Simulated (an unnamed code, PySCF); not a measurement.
(Z)-1,3,3-trifluoroprop-1-ene (C3H3F3), SMILES F/C=C\C(F)F.

The structure is a stationary point at PBE0-D3(BJ)/def2-SVP. Other conformers were not sampled.

Vertical ionisation energy (IE) and electron affinity (EA) in eV. Rows of orbital energies are one-electron estimates. Where ΔSCF, EOM or ADC give a negative EA the extra electron is unbound and the value depends on the basis.

```tsv
level	IE	EA
−ε(HOMO), −ε(LUMO), M06-2X/def2-TZVP (PySCF)	9.64	-0.45
−ε(HOMO), −ε(LUMO), PBE/def2-TZVP (PySCF)	6.97	1.52
ΔSCF, CAM-B3LYP/def2-SVPD (unnamed code), final states of multiplicity 2 and 2	?	?
ΔSCF, PBE/def2-SVPD (unnamed code), final states of multiplicity 2 and 2	10.67	-1.44
```

### Question
Complete the blanks. (Estimate from the structure and the level; the computed values follow.)

### Answer

- ΔSCF, CAM-B3LYP/def2-SVPD (unnamed code), final states of multiplicity 2 and 2, IE: 10.97
- ΔSCF, CAM-B3LYP/def2-SVPD (unnamed code), final states of multiplicity 2 and 2, EA: -1.43

### Question
What vertical singlet–triplet gap does ΔSCF give with CAM-B3LYP/def2-SVPD (unnamed code) and with PBE/def2-SVPD (unnamed code)? (The exact figures need the calculation; the answer reports its results.)

### Answer
4.38 and 4.44 eV (triplet above singlet where positive).
